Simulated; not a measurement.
Relaxation of CHCl (start shape: bent 120). Method: frozen-core CCSD(T)/def2-TZVP, restricted.

Input:
```yaml
crystal:
  periodic: [false, false, false]
  atoms:
    - { symbol: C, position_ang: [0.2084, 0.0, -0.4831] }
    - { symbol: H, position_ang: [1.1508, 0.0, 0.061] }
    - { symbol: Cl, position_ang: [-1.3593, 0.0, 0.4221] }
basis:
  gaussian: { orbitals: def2-TZVP }
correlation:
  method: ccsd_t
scf:
  omitted_lower_state_checks: [cluster_reference, increment]
magnetization:
  spin_polarized: false
relax:
  f_tol: 0.004
  max_steps: 150
  escape_saddle: false
```

Output:

```
[...]
these checks for a lower state are left out or cut short: starts, cluster_reference, orbital_swaps, neighbouring_geometries, increment
integrals: 0.04 GiB planned
516 factors; integrals over basis functions are off by at most 2.8e-4 eV
mean field: 0.10 GiB planned
mean field -13547.11126681 eV, -497.8471564933 hartree, gradient 1.0e-6 eV, S^2 0.000000; 0 other end points of the search recorded, 0 dependent functions left out; unrestricted orbitals would lower it
6 core orbitals not correlated
reference -13547.11126681 eV, -497.8471564933 hartree; 6, 6 occupied and 62, 62 virtual orbitals, 516 factors
densities: 0.19 GiB planned
second order -8.71424762 eV of doubles, -0.00000000 eV of singles
coupled cluster: 0.14 GiB planned
cycle   1  -9.25117393 eV  change   -5.4e-1 eV  update   8.3e-2  0.04 s
cycle   2  -9.53251726 eV  change   -2.8e-1 eV  update   3.0e-2  0.03 s
cycle   3  -9.62942610 eV  change   -9.7e-2 eV  update   2.1e-2  0.03 s
cycle   4  -9.62335188 eV  change    6.1e-3 eV  update   7.9e-3  0.03 s
cycle   5  -9.62375230 eV  change   -4.0e-4 eV  update   2.8e-3  0.03 s
cycle   6  -9.62428341 eV  change   -5.3e-4 eV  update   9.2e-4  0.03 s
cycle   7  -9.62425699 eV  change    2.6e-5 eV  update   2.8e-4  0.04 s
cycle   8  -9.62434365 eV  change   -8.7e-5 eV  update   1.1e-4  0.04 s
cycle   9  -9.62432839 eV  change    1.5e-5 eV  update   4.1e-5  0.04 s
cycle  10  -9.62433332 eV  change   -4.9e-6 eV  update   1.7e-5  0.03 s
cycle  11  -9.62434186 eV  change   -8.5e-6 eV  update   6.9e-6  0.04 s
cycle  12  -9.62434319 eV  change   -1.3e-6 eV  update   2.6e-6  0.03 s
perturbative tasks: 0 of 120
perturbative tasks: 32 of 120
perturbative tasks: 64 of 120
perturbative tasks: 96 of 120
perturbative correction -0.45191083 eV, -0.0166074166 hartree
the calculation of the forces begins
relax step   4: F+E_penalty+E_count = -13557.18752082 eV  Δ(F+E_penalty+E_count) = -2.296e-2 eV  max|allowed force component| = 1.419e-1 eV/Å  Δτ_max = 0.0287 Å  (35 SCF iters, accepted)
these checks for a lower state are left out or cut short: starts, cluster_reference, orbital_swaps, neighbouring_geometries, increment
integrals: 0.04 GiB planned
516 factors; integrals over basis functions are off by at most 2.8e-4 eV
mean field: 0.10 GiB planned
mean field -13547.10960015 eV, -497.8470952447 hartree, gradient 2.2e-6 eV, S^2 0.000000; 0 other end points of the search recorded, 0 dependent functions left out; unrestricted orbitals would lower it
6 core orbitals not correlated
reference -13547.10960015 eV, -497.8470952447 hartree; 6, 6 occupied and 62, 62 virtual orbitals, 516 factors
densities: 0.19 GiB planned
second order -8.71313408 eV of doubles, -0.00000000 eV of singles
coupled cluster: 0.14 GiB planned
cycle   1  -9.25104533 eV  change   -5.4e-1 eV  update   8.4e-2  0.04 s
cycle   2  -9.53295095 eV  change   -2.8e-1 eV  update   3.0e-2  0.04 s
cycle   3  -9.63088676 eV  change   -9.8e-2 eV  update   2.1e-2  0.04 s
cycle   4  -9.62488491 eV  change    6.0e-3 eV  update   8.0e-3  0.04 s
cycle   5  -9.62529335 eV  change   -4.1e-4 eV  update   2.8e-3  0.04 s
cycle   6  -9.62583023 eV  change   -5.4e-4 eV  update   9.3e-4  0.04 s
cycle   7  -9.62579877 eV  change    3.1e-5 eV  update   2.8e-4  0.04 s
cycle   8  -9.62588408 eV  change   -8.5e-5 eV  update   1.1e-4  0.04 s
cycle   9  -9.62586877 eV  change    1.5e-5 eV  update   4.0e-5  0.04 s
cycle  10  -9.62587256 eV  change   -3.8e-6 eV  update   1.7e-5  0.04 s
cycle  11  -9.62588096 eV  change   -8.4e-6 eV  update   7.0e-6  0.04 s
cycle  12  -9.62588260 eV  change   -1.6e-6 eV  update   2.6e-6  0.04 s
perturbative tasks: 0 of 120
perturbative tasks: 32 of 120
perturbative tasks: 64 of 120
perturbative tasks: 96 of 120
perturbative correction -0.45281879 eV, -0.0166407837 hartree
the calculation of the forces begins
relax step   5: F+E_penalty+E_count = -13557.18830154 eV  Δ(F+E_penalty+E_count) = -7.807e-4 eV  max|allowed force component| = 2.520e-2 eV/Å  Δτ_max = 0.0054 Å  (36 SCF iters, accepted)
these checks for a lower state are left out or cut short: starts, cluster_reference, orbital_swaps, neighbouring_geometries, increment
integrals: 0.04 GiB planned
516 factors; integrals over basis functions are off by at most 2.8e-4 eV
mean field: 0.10 GiB planned
mean field -13547.10926607 eV, -497.8470829678 hartree, gradient 1.2e-6 eV, S^2 0.000000; 0 other end points of the search recorded, 0 dependent functions left out; unrestricted orbitals would lower it
6 core orbitals not correlated
reference -13547.10926607 eV, -497.8470829678 hartree; 6, 6 occupied and 62, 62 virtual orbitals, 516 factors
densities: 0.19 GiB planned
second order -8.71347058 eV of doubles, -0.00000000 eV of singles
coupled cluster: 0.14 GiB planned
cycle   1  -9.25134449 eV  change   -5.4e-1 eV  update   8.4e-2  0.04 s
cycle   2  -9.53328729 eV  change   -2.8e-1 eV  update   3.0e-2  0.04 s
cycle   3  -9.63120885 eV  change   -9.8e-2 eV  update   2.1e-2  0.04 s
cycle   4  -9.62521247 eV  change    6.0e-3 eV  update   8.0e-3  0.04 s
cycle   5  -9.62562336 eV  change   -4.1e-4 eV  update   2.8e-3  0.05 s
cycle   6  -9.62616033 eV  change   -5.4e-4 eV  update   9.3e-4  0.04 s
cycle   7  -9.62612940 eV  change    3.1e-5 eV  update   2.8e-4  0.04 s
cycle   8  -9.62621495 eV  change   -8.6e-5 eV  update   1.1e-4  0.04 s
cycle   9  -9.62619974 eV  change    1.5e-5 eV  update   4.1e-5  0.04 s
cycle  10  -9.62620343 eV  change   -3.7e-6 eV  update   1.7e-5  0.04 s
cycle  11  -9.62621228 eV  change   -8.9e-6 eV  update   7.0e-6  0.04 s
cycle  12  -9.62621369 eV  change   -1.4e-6 eV  update   2.6e-6  0.04 s
perturbative tasks: 0 of 120
perturbative tasks: 32 of 120
perturbative tasks: 64 of 120
perturbative tasks: 96 of 120
perturbative correction -0.45283958 eV, -0.0166415475 hartree
the calculation of the forces begins
mean field evaluation 64: about -13547.1094 eV, gradient 3.4e-2 eV
relax step   6: F+E_penalty+E_count = -13557.18831934 eV  Δ(F+E_penalty+E_count) = -1.780e-5 eV  max|allowed force component| = 2.076e-3 eV/Å  Δτ_max = 0.0009 Å  (29 SCF iters, accepted)
these checks for a lower state are left out or cut short: cluster_reference, increment
integrals: 0.04 GiB planned
516 factors; integrals over basis functions are off by at most 2.8e-4 eV
mean field: 0.10 GiB planned
mean field -13547.10926607 eV, -497.8470829678 hartree, gradient 1.2e-6 eV, S^2 0.000000; 1 other end points of the search recorded, 0 dependent functions left out; unrestricted orbitals would lower it
6 core orbitals not correlated
reference -13547.10926607 eV, -497.8470829678 hartree; 6, 6 occupied and 62, 62 virtual orbitals, 516 factors
densities: 0.19 GiB planned
second order -8.71347058 eV of doubles, -0.00000000 eV of singles
coupled cluster: 0.14 GiB planned
cycle   1  -9.25134449 eV  change   -5.4e-1 eV  update   8.4e-2  0.04 s
cycle   2  -9.53328729 eV  change   -2.8e-1 eV  update   3.0e-2  0.04 s
cycle   3  -9.63120885 eV  change   -9.8e-2 eV  update   2.1e-2  0.04 s
cycle   4  -9.62521247 eV  change    6.0e-3 eV  update   8.0e-3  0.04 s
cycle   5  -9.62562336 eV  change   -4.1e-4 eV  update   2.8e-3  0.04 s
cycle   6  -9.62616033 eV  change   -5.4e-4 eV  update   9.3e-4  0.04 s
cycle   7  -9.62612939 eV  change    3.1e-5 eV  update   2.8e-4  0.04 s
cycle   8  -9.62621497 eV  change   -8.6e-5 eV  update   1.1e-4  0.04 s
cycle   9  -9.62619979 eV  change    1.5e-5 eV  update   4.1e-5  0.04 s
cycle  10  -9.62620341 eV  change   -3.6e-6 eV  update   1.7e-5  0.04 s
cycle  11  -9.62621227 eV  change   -8.9e-6 eV  update   7.0e-6  0.04 s
cycle  12  -9.62621362 eV  change   -1.3e-6 eV  update   2.6e-6  0.04 s
perturbative tasks: 0 of 120
perturbative tasks: 32 of 120
perturbative tasks: 64 of 120
perturbative tasks: 96 of 120
perturbative correction -0.45283955 eV, -0.0166415466 hartree
the calculation of the forces begins
Total energy: -13557.18831925 eV, -498.2174813400 hartree
Atom 0 at     0.177789    -0.000000    -0.580188 Å, force    -0.002076    -0.000000     0.000923 eV/Å
Atom 1 at     1.013231     0.000000     0.154442 Å, force     0.001612     0.000000     0.000175 eV/Å
Atom 2 at    -1.191120    -0.000000     0.425746 Å, force     0.000463    -0.000000    -0.001098 eV/Å
Dipole moment:     0.061703     0.000000     0.321574 e Å
Checks for a lower state left out: cluster_reference, increment
```

Vibrations at the relaxed geometry, end of the output:

```
cycle   8  -9.62611568 eV  change   -8.7e-5 eV  update   1.1e-4  0.03 s
cycle   9  -9.62609990 eV  change    1.6e-5 eV  update   4.1e-5  0.03 s
cycle  10  -9.62610416 eV  change   -4.3e-6 eV  update   1.7e-5  0.03 s
cycle  11  -9.62611302 eV  change   -8.9e-6 eV  update   7.0e-6  0.03 s
cycle  12  -9.62611464 eV  change   -1.6e-6 eV  update   2.6e-6  0.03 s
perturbative tasks: 0 of 120
perturbative tasks: 32 of 120
perturbative tasks: 64 of 120
perturbative tasks: 96 of 120
perturbative correction -0.45271912 eV, -0.0166371207 hartree
the calculation of the forces begins
Total energy: -13557.18831904 eV, -498.2174813325 hartree
Atom 0 at     0.177789     0.000000    -0.580188 Å, force    -0.002073     0.000000     0.000925 eV/Å
Atom 1 at     1.013231     0.000000     0.154442 Å, force     0.001613     0.000000     0.000172 eV/Å
Atom 2 at    -1.191120     0.000000     0.425746 Å, force     0.000461    -0.000000    -0.001098 eV/Å
Dipole moment:     0.061703     0.000000     0.321575 e Å
Vibrations: 817.34 1226.21 2909.21 cm⁻¹, zero-point energy 0.307032 eV
Checks for a lower state left out: cluster_reference, increment
```

Outcome: the intended bonds are there, in a shape that is bent, 102°; minimum. The log notes that the restricted HF determinant, a minimum among restricted ones, is lowered by spin polarisation, as is common in HF with low-lying triplets, stretched bonds or diradicals. The multiplicity was held at 1; other spin states were not compared, and one may lie lower. Bonds are judged by distance (1.2 times the sum of covalent radii, 1.32 for bridging hydrogen, 1.5 where pieces are held stiffly; atoms across a flat four-ring of two O, N, S or halogen bridges, and doubly bridged s-block atoms, are not joined).
